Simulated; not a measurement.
Ideal-gas functions of H₅N₂OSi, SMILES `[NH][SiH](N)O` radical at 600 K and 1 bar, from a frequency run at PBE0-D4/def2-TZVP.

Molar mass 77.14 g/mol, point group C1 (symmetry number 1), electronic degeneracy 2, moments of inertia 69.734, 83.369, 129.739 u Å². Harmonic wavenumbers (cm⁻¹, unscaled): 139, 195, 249, 259, 338, 356, 366, 660, 764, 771, 798, 879, 908, 912, 951, 1570, 2243, 3525, 3626, 3728, 3909.

Use S(trans) = R[1.5 ln M + 2.5 ln T − 1.1517]; rotational temperatures θ = 24.2544 K / I; S(rot) = R[ln(√π/σ · √(T³/θAθBθC)) + 1.5]; for each mode x = 1.438777 ν̃/T, S = R[x/(eˣ − 1) − ln(1 − e⁻ˣ)] and H = RT x/(eˣ − 1); 1 cm⁻¹ = 0.0119627 kJ/mol; R = 8.31446 J/(mol·K).

Problem. By hand: the entropy, in J/(mol·K).

Solution. Translation 177.6. Rotation: θ = 0.3478, 0.2909, 0.1869 K, giving 113.5. Vibration, mode by mode: 17.49, 14.71, 12.72, 12.41, 10.29, 9.88, 9.66, 5.31, 4.35, 4.30, 4.08, 3.50, 3.31, 3.29, 3.06, 0.94, 0.25, 0.02, 0.01, 0.01, 0.01, in all 119.6. Electronic 5.8. Sum 416.5 J/(mol·K).

Problem. By hand: H − E and G − E in kJ/mol, counted from the electronic energy.

Solution. Zero-point energy ½ × 27146 × 0.0119627 = 162.4; thermal vibration 38.1; translation, rotation and pV give 4 RT = 20.0. H − E = 220.5 kJ/mol, and G − E = 220.5 − 600 × 416.5/1000 = -29.4 kJ/mol.

Vibration gives 29 % of the entropy, 17.5 J/(mol·K) of it from the mode under 150 cm⁻¹: soft modes count most, and the harmonic formula is weakest for them. The sum counts one conformer and one mirror image; others add a mixing term.

Wall-clock times of runs on this molecule (9 atoms): PBE0-D4/def2-TZVP relaxation, 2.1 min; PBE0-D4/def2-TZVP vibrational analysis, 4.1 min. They ran on 2 threads (processor not recorded). The program was a development build.
